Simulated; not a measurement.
Results of a calculation; reference values are marked as such.
Fr XVI, configuration [Xe] 4f14 5d4.

Level of theory: Dirac Kohn-Sham, PBE, spin-unpolarised, spherical densities, finite nucleus; open shells fill j = l - 1/2 first; Fermi nuclear charge, rms radius 5.6951 fm (a radial shooting solver on a logarithmic mesh with Libxc functionals).

Energy parts (eV):
part                       energy
total                  -659794.28
kinetic                 785834.44
electron-nucleus      -1663426.54
Hartree                 229287.44
exchange-correlation    -11489.61

Orbitals (lengths in bohr, moments of r in powers of bohr; r(max) is where P^2 peaks):
orbital	occ.	eigenvalue (eV)	r(max)	<r>
1s1/2	2	-101390.3	0.008954	0.01481
2s1/2	2	-18766.85	0.05277	0.06148
2p1/2	2	-18085.81	0.03816	0.05011
2p3/2	4	-15176.75	0.04646	0.05966
3s1/2	2	-4841.687	0.1486	0.1598
3p1/2	2	-4530.097	0.1379	0.1506
3p3/2	4	-3869.570	0.1546	0.1678
3d3/2	4	-3361.924	0.1194	0.1452
3d5/2	6	-3224.178	0.1239	0.1504
4s1/2	2	-1382.269	0.3319	0.3495
4p1/2	2	-1243.767	0.3284	0.3489
4p3/2	4	-1076.002	0.3612	0.3839
4d3/2	4	-851.3201	0.3502	0.3834
4d5/2	6	-819.9794	0.3599	0.3942
4f5/2	6	-526.0481	0.3109	0.3901
4f7/2	8	-518.2804	0.3152	0.3955
5s1/2	2	-486.4712	0.6959	0.7285
5p1/2	2	-433.5582	0.7181	0.7573
5p3/2	4	-393.2924	0.7835	0.8231
5d3/2	4	-312.4766	0.8451	0.9016
5d5/2	0	-305.7980	0.8648	0.9211

The highest occupied level is 5d3/2 at -312.48 eV. The electron density at the nucleus is 4.086e+06 e/bohr^3. For comparison, the ionisation energy in NIST's Atomic Spectra Database is 324 eV (theoretical). In exact Kohn-Sham theory the highest level is minus the ionisation energy, but local and semilocal functionals leave it too shallow, through self-interaction and a potential that decays too fast; potentials with the right tail come closer. Summed over all electrons, <r^2> = 15.20 bohr^2, which gives a Langevin (diamagnetic) susceptibility term of -12 x 10^-6 cm^3/mol.

Beside tabulated values, note that spin-unpolarised runs miss the spin-polarisation part of the exchange energy of open shells.

Time and hardware: the run behind this took 0.14 s of wall time on one thread (processor not recorded).
